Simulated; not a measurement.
All-electron atom: the barium ion Ba3+ in [Kr] 4d10 5s2 5p5. All-electron calculation, scalar-relativistic Kohn-Sham, PBE, spin-unpolarised, spherical densities, finite nucleus; Fermi nuclear charge, rms radius 4.8378 fm. Program: a radial shooting solver on a logarithmic mesh with Libxc functionals.

Normalised radial functions P(r) = r R(r), r in bohr:

```
   r/bohr * 4s, o 5s (the largest magnitude, 1.44, reaches the edge; | marks zero, & curves that meet)
 0.001792                             |o*
 0.002372                             |o *
 0.003138                             |o *
 0.004152                             | o *
 0.005494                             | o  *
 0.007211                             | o   *
 0.009541                             |  o  *
  0.01262                             |  o  *
   0.0167                             | o   *
   0.0221                             | o *
  0.02924                             o*
  0.03869                          * o|
  0.05079                      *   o  |
   0.0672                   *     o   |
  0.08891                    *    o   |
   0.1176                           *o|
   0.1557                             |  o    *
   0.2059                             |     o        *
   0.2725                             |   o       *
   0.3577                           & |
   0.4732         *          o        |
   0.6262  *                  o       |
   0.8285        *                    | o
    1.096                   *         |            o
     1.45                          *  |                 o
    1.919                             *             o
    2.519                             *      o
    3.333                             * o
     4.41                             &
    5.835                             &
```

4s: eigenvalue -269.57 eV, 3 radial nodes at r = 0.0317, 0.126, 0.345 bohr, <r> = 0.674 bohr, 90 % of the charge inside 0.968 bohr. 5s: eigenvalue -57.818 eV, 4 radial nodes at r = 0.0316, 0.125, 0.331, 0.797 bohr, <r> = 1.60 bohr, 90 % of the charge inside 2.29 bohr.

Time and hardware: the calculation behind this took 0.11 s of wall time on one thread of Arm Neoverse V2. The host was shared with other jobs.
